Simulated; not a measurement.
Rf4+, 100 electrons, occupied as [Hg] 5f14 6p5 6f1 (not the ground configuration).

All-electron calculation, Dirac Kohn-Sham, PBEsol, spin-unpolarised, spherical densities, point nucleus; open shells fill j = l - 1/2 first. Program: a radial shooting solver on a logarithmic mesh with Libxc functionals.

Energy parts (eV):
| part | energy |
|---|---|
| total | -1054856.63 |
| kinetic | 1415440.88 |
| electron-nucleus | -2834571.40 |
| Hartree | 380500.55 |
| exchange-correlation | -16226.66 |

Orbitals (lengths in bohr, moments of r in powers of bohr; r(90%) holds 90 % of the orbital's charge):
orbital	occ.	eigenvalue (eV)	r(90%)	<r^4>
1s1/2	2	-157783.4	0.0211	9.762e-08
2s1/2	2	-30991.68	0.0739	0.00001236
2p1/2	2	-29971.23	0.0632	6.783e-06
2p3/2	4	-22764.33	0.0792	0.00001647
3s1/2	2	-8149.079	0.180	0.0004412
3p1/2	2	-7691.294	0.172	0.0003660
3p3/2	4	-5977.863	0.202	0.0006952
3d3/2	4	-5301.324	0.179	0.0004257
3d5/2	6	-4984.003	0.187	0.0005053
4s1/2	2	-2253.529	0.374	0.008477
4p1/2	2	-2041.396	0.374	0.008387
4p3/2	4	-1568.026	0.429	0.01471
4d3/2	4	-1246.800	0.429	0.01440
4d5/2	6	-1165.174	0.445	0.01661
4f5/2	6	-741.8220	0.433	0.01471
4f7/2	8	-718.6276	0.440	0.01573
5s1/2	2	-569.0895	0.740	0.1326
5p1/2	2	-479.8963	0.765	0.1510
5p3/2	4	-352.7960	0.884	0.2691
5d3/2	4	-225.7849	0.976	0.3952
5d5/2	6	-207.3002	1.02	0.4652
6s1/2	2	-123.0791	1.60	2.876
6p1/2	2	-95.0169	1.76	4.214
6p3/2	3	-73.0126	2.09	8.316
5f5/2	6	-64.8569	1.42	1.794
5f7/2	8	-61.8061	1.46	2.019
6f5/2	1	-18.5889	5.17	298.8
6f7/2	0	-18.4444	5.22	311.0

The highest occupied level is 6f5/2 at -18.589 eV. Summed over all electrons, <r^2> = 53.75 bohr^2, which gives a Langevin (diamagnetic) susceptibility term of -42.6 x 10^-6 cm^3/mol.

Time and hardware: the calculation behind this took 0.26 s of wall time on one thread (processor not recorded).
